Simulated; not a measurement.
Reactions of `CC(C)(C)[CH2][Ge]([F])([F])[F]`.

Gas-phase electronic energies from the program, PBE0-D4/def2-TZVP geometries. CCSD(T)/CBS is the MP2 limit (def2-TZVPP, def2-QZVPP) plus CCSD(T) − MP2 in def2-TZVPP, frozen cores. This one scheme is used for every species, atoms too. For atomizations the MP2-based limit and the directly extrapolated one differ by several kJ/mol either way, and by 10 to 25 for some Ge, Se and Sn compounds, so smaller differences from it don't rank the levels. No spin–orbit coupling; open shells (•) take unrestricted orbitals. Spin–orbit coupling would lower the free atoms: a little for C, F; clearly for Ge. For Ge, Se outer-core shells are correlated without core-valence functions, so the limit isn't a true one: a few kJ/mol of doubt a bond, and 10 to 20 or more in all where bonds break to atoms. Scalar relativity is left out up to krypton. One conformer a species, not always the lowest. Close contacts that the SMILES don't draw, and that count in the energies: Ge···O 2.15 Å in `CC(=O)[O][Ge]([F])([F])[F]`.

Question: Order these by ΔE at CCSD(T)/CBS, lowest first. (Estimate.)
A. `CC(C)(C)[CH2][Ge]([F])([F])[F]` + H₂Se → `[F][Ge]([F])([F])[SeH]` + `CC(C)(C)C`
B. `CC(C)(C)[CH2][Ge]([F])([F])[F]` + `CC(C)(C)N[Si](F)(F)F` → `CC(C)(C)[NH][Ge]([F])([F])[F]` + `CC(C)(C)C[Si](F)(F)F`
C. `CC(C)(C)[CH2][Ge]([F])([F])[F]` + H₂S → `[F][Ge]([F])([F])[SH]` + `CC(C)(C)C`
D. `CC(C)(C)[CH2][Ge]([F])([F])[F]` → 5 C• + 3 F• + Ge• + 11 H•
E. `CC(C)(C)[CH2][Ge]([F])([F])[F]` + `CC(=O)O[SiH3]` → `CC(=O)[O][Ge]([F])([F])[F]` + `CC(C)(C)C[SiH3]`
F. `CC(C)(C)[CH2][Ge]([F])([F])[F]` + H₂S → `CC(C)(C)CS` + `[F][GeH]([F])[F]`
G. `CC(C)(C)[CH2][Ge]([F])([F])[F]` + `CCCF` → `[F][Ge]([F])([F])[F]` + `CCCCC(C)(C)C`
H. `CC(C)(C)[CH2][Ge]([F])([F])[F]` → `[CH3][Ge]([F])([F])[F]` + `C=C(C)C`

Answer: G (-65.5 kJ/mol), A (-40.3 kJ/mol), C (-28.8 kJ/mol), B (+52.2 kJ/mol), F (+62.6 kJ/mol), E (+81.8 kJ/mol), H (+93.4 kJ/mol), D (+8004.5 kJ/mol).

Largest T1 diagnostic: 0.014, for `CC(=O)O[SiH3]`.

Wall times of runs on species here (3 to 26 atoms): PBE0-D4/def2-TZVPP single point (19 runs), 0.25 to 15 s each on 2 to 6 threads, plus one NVIDIA H100 GPU for 9 of the runs; PBE0-D4/def2-TZVP vibrational analysis (11 runs), 2.9 s to 2.4 min each on 2 to 4 threads, plus one NVIDIA H100 GPU for one of the runs. They ran on various AMD EPYC, Arm Neoverse and Intel Xeon processors (where recorded). Some hosts and some GPUs were shared, and the program was a development build.
